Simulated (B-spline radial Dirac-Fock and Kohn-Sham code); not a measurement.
**Form factor and incoherent scattering function of Pm⁺**

System: the Pm⁺ ion, configuration [Xe] 4f4 5d1 6s1 (not the ground configuration).

Input file task.json (cfg lists n, l and occupation; rrms is the nuclear radius in fm):

```json
{"items": [{
  "Z": 61,
  "q": 1,
  "cfg": [[1, 0, 2], [2, 0, 2], [2, 1, 6], [3, 0, 2], [3, 1, 6], [3, 2, 10], [4, 0, 2], [4, 1, 6], [4, 2, 10], [4, 3, 4], [5, 0, 2], [5, 1, 6], [5, 2, 1], [6, 0, 1]],
  "A": 145,
  "rrms": 4.962,
  "do": ["scatter"],
  "s": [0.0, 0.05, 0.1, 0.15, 0.2, 0.25, 0.3, 0.35, 0.4, 0.45, 0.5, 0.6, 0.7, 0.8, 0.9, 1.0, 1.1, 1.2, 1.4, 1.6, 1.8, 2.0, 2.5, 3.0, 3.5, 4.0, 5.0, 6.0],
  "pz": [0, 0.1, 0.14, 0.2, 0.29, 0.41, 0.58, 0.82, 1.2, 1.6, 2.3, 3.3, 4.7, 6.7, 9.4, 13.0, 19.0, 27.0, 38.0, 54.0, 77.0],
  "hv_scatter": [1000, 2000, 17479.3, 20000, 30000, 50000, 500000, 1000000]
}]}
```

Run with: `python xray_run.py task.json out`

These are calculated numbers from a radial B-spline solver; the model is Dirac-Fock orbitals of the configuration average with a finite nucleus. f₀ is the Fourier transform of the spherical electron density, S the Waller-Hartree incoherent function, and s = sin θ/λ.

```tsv
s (Å⁻¹)	f₀	S
0	60.000	0.000
0.05	58.891	1.371
0.1	56.180	3.962
0.15	52.852	6.595
0.2	49.414	9.160
0.25	46.067	11.575
0.3	42.936	13.843
0.35	40.093	15.958
0.4	37.547	17.881
0.45	35.266	19.599
0.5	33.204	21.138
0.6	29.578	23.856
0.7	26.475	26.309
0.8	23.841	28.594
0.9	21.656	30.733
1	19.881	32.729
1.1	18.446	34.574
1.2	17.270	36.254
1.4	15.381	39.104
1.6	13.762	41.356
1.8	12.232	43.179
2	10.784	44.717
2.5	7.853	47.783
3	6.108	50.099
3.5	5.176	51.894
4	4.592	53.310
5	3.635	55.353
6	2.781	56.661
```

f₀ starts at the number of electrons, 60, and has fallen to half at s ≈ 0.59 Å⁻¹. The sum of ⟨r²⟩ over the electrons is 63.86 bohr².
